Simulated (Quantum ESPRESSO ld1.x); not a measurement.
Question: The table gives one normalised radial function P(r) = r R(r) of At2+ in [Hg] 6p2 7p1 (r in bohr). All-electron calculation, scalar-relativistic Kohn-Sham, LDA (Slater exchange, Perdew-Zunger correlation), spin-polarised, spherical densities, point nucleus; open shells are filled with parallel spins first (spin-orbit coupling, left out, can overturn this in heavy ions). Program: ld1.x of Quantum ESPRESSO 7.5.

| r | P |
|---|---|
| 0.0009619 | 0.0033 |
| 0.001129 | 0.0043 |
| 0.001325 | 0.0056 |
| 0.001567 | 0.0074 |
| 0.001839 | 0.0096 |
| 0.002158 | 0.0124 |
| 0.002553 | 0.0162 |
| 0.002995 | 0.0210 |
| 0.003515 | 0.0270 |
| 0.004125 | 0.0347 |
| 0.00488 | 0.0451 |
| 0.005726 | 0.0575 |
| 0.00672 | 0.0730 |
| 0.007949 | 0.0932 |
| 0.009329 | 0.1165 |
| 0.01095 | 0.1442 |
| 0.01285 | 0.1761 |
| 0.0152 | 0.2137 |
| 0.01783 | 0.2518 |
| 0.02093 | 0.2894 |
| 0.02476 | 0.3238 |
| 0.02905 | 0.3454 |
| 0.03409 | 0.3483 |
| 0.04001 | 0.3237 |
| 0.04733 | 0.2596 |
| 0.05554 | 0.1568 |
| 0.06518 | 0.0156 |
| 0.0771 | -0.1599 |
| 0.09048 | -0.3251 |
| 0.1062 | -0.4489 |
| 0.1246 | -0.4871 |
| 0.1474 | -0.3968 |
| 0.173 | -0.1788 |
| 0.203 | 0.1310 |
| 0.2401 | 0.4642 |
| 0.2818 | 0.6752 |
| 0.3307 | 0.6843 |
| 0.388 | 0.4527 |
| 0.459 | -0.0017 |
| 0.5387 | -0.5152 |
| 0.6321 | -0.9603 |
| 0.7478 | -1.2266 |
| 0.8775 | -1.2434 |
| 1.03 | -1.0680 |
| 1.208 | -0.7905 |
| 1.43 | -0.4928 |
| 1.678 | -0.2694 |
| 1.969 | -0.1252 |
| 2.329 | -0.0461 |
| 2.733 | -0.0144 |
| 3.207 | -0.0036 |
| 3.764 | -0.0007 |
| 4.452 | -0.0001 |
| 5.224 | 0.0000 |
| 6.131 | 0.0000 |
| 7.253 | 0.0000 |
| 8.511 | 0.0000 |
| 9.988 | 0.0000 |
| 11.72 | 0.0000 |
| 13.86 | 0.0000 |
| 16.27 | 0.0000 |

Which n and l does it have? It may be an empty orbital.

Answer: n = 5, l = 1: the number of nodes gives n - l - 1 = 3, the rise at small r (about r^(l+1), flatter next to the nucleus through relativity) gives l, and the extent must fit the shell. The curve is that of 5p down; the table hardly tells the two spins apart. 5p down: eigenvalue -141.07 eV, 3 radial nodes at r = 0.0662, 0.190, 0.459 bohr, <r> = 0.894 bohr, 90 % of the charge inside 1.28 bohr.

Time and hardware: the calculation behind this took 0.98 s of wall time on one thread (processor not recorded).
